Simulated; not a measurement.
Polarisabilities and homonuclear dispersion coefficients (atomic units). Method: scalar-relativistic Kohn-Sham, LDA (Slater exchange, Perdew-Wang correlation), spin-polarised, spherical densities, finite nucleus; open shells are filled with parallel spins first (spin-orbit coupling, left out, can overturn this in heavy ions); Fermi nuclear charge, rms radius of each element as measured or else 0.836 A^(1/3) + 0.57 fm; computed with a radial shooting solver on a logarithmic mesh with Libxc functionals. Response by self-consistent Sternheimer equations with the Hartree and adiabatic LDA kernel, the relativistic mass of each level held fixed and spin-orbit coupling left out. For heavy and open-shell atoms this level of theory can miss by tens of per cent. "Uncoupled" leaves out the induced potential. Quadrupole and octupole values are given only where no p, d or f shell is open.

species	configuration	alpha1 (bohr^3)	alpha1, uncoupled	alpha2 (bohr^5)	alpha3 (bohr^7)	C6	C8
Th3+	[Rn] 5f1	13.76	28.36	-	-	82.87	-
Au3+	[Xe] 4f14 5d8	6.119	9.652	-	-	35.82	-
Al+	[Ne] 3s2	23.31	40.06	125.2	1072	115.9	3795
Zn3+	[Ar] 3d9	1.588	1.954	-	-	3.639	-
Pd+	[Kr] 4d9	12.32	19.31	-	-	75.86	-
Pr2+	[Xe] 4f3	15.74	43.49	-	-	71.08	-

Time and hardware: 6 timed runs behind this took 0.45 to 3.1 s of wall time each (median 1.9 s), on one thread (processor not recorded).
